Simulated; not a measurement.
CH6F2SiSn can be A, `C[Si](F)(F)[SnH3]`, or B, `F[SiH2][CH2][SnH2][F]`.

Calculated with an electronic-structure code (gas phase, PBE0-D4/def2-TZVP geometries, no zero-point term in ΔE). CBS: MP2 limit from def2 TZ/QZ plus the TZ coupled-cluster correction, frozen cores. Functionals use def2-TZVPP. B3LYP here is the variant with VWN-RPA as its local correlation; programs differ in this. Elements past krypton have def2 core potentials. For Sn outer-core shells are correlated without core-valence functions, which leaves a few kJ/mol of doubt a bond. One conformer a species, not always the lowest.

A:

```xyz
11

C    -0.829   -1.634   -0.259
Si    0.207   -0.444    0.702
F    -0.458   -0.236    2.140
F     1.633   -1.112    0.972
Sn    0.583    1.867   -0.355
H    -1.830   -1.229   -0.421
H    -0.920   -2.578    0.286
H    -0.377   -1.838   -1.232
H    -0.912    2.656   -0.597
H     1.560    2.846    0.640
H     1.343    1.703   -1.875
```

B:

Z-matrix (Å, degrees):
```
Si
C 1 1.859
F 1 1.606 2 108.3
H 1 1.480 2 111.2 3 -117.4
H 1 1.480 2 111.2 3 117.4
Sn 2 2.130 1 112.1 3 180.0
H 2 1.093 1 109.9 3 59.5
H 2 1.093 1 110.0 3 -59.5
F 6 1.935 2 101.9 1 0.1
H 6 1.703 2 114.8 1 -112.3
H 6 1.702 2 114.7 1 112.5
```

(1) Which is lower in electronic energy at CCSD(T)/CBS, and by how much? (An estimate is asked.)

(2) Give E(B) − E(A) in kcal/mol with MP2/def2-TZVPP, r2SCAN-D4, CCSD/def2-TZVPP, CCSD(T)/def2-TZVPP, PBE0-D4, B2PLYP, B3LYP-D4. (Best estimate.)

Largest T1 diagnostic: 0.013.

Results:

(1) The calculation gave: A, by 26.7 kcal/mol.

(2) Computed: MP2/def2-TZVPP 27.0, r2SCAN-D4 29.5, CCSD/def2-TZVPP 28.4, CCSD(T)/def2-TZVPP 28.0, PBE0-D4 30.4, B2PLYP 28.0, B3LYP-D4 29.0. None reverses the order clearly.

From PBE to PBE0 (25 % exact exchange), in def2-TZVPP and without D4, E(B) − E(A) moves by +0.8 kcal/mol.

Wall times of runs on species here (11 atoms): CCSD(T)/def2-TZVPP single point (2 runs), 3.2 to 4.4 s each on one NVIDIA H100 GPU, with 2 threads; PBE0-D4/def2-TZVPP single point (2 runs), 5.5 to 6 s each on 2 threads; r2SCAN-D4/def2-TZVPP single point (2 runs), 7 to 7.5 s each on 2 threads; B3LYP-D4/def2-TZVPP single point (2 runs), 9.1 to 9.5 s each on 2 threads; PBE0-D4/def2-TZVP relaxation (2 runs), 13 to 38 s each on one NVIDIA H100 GPU, with 2 threads. The processor was AMD EPYC 7R13. The hosts and some GPUs were shared, and the program was a development build.
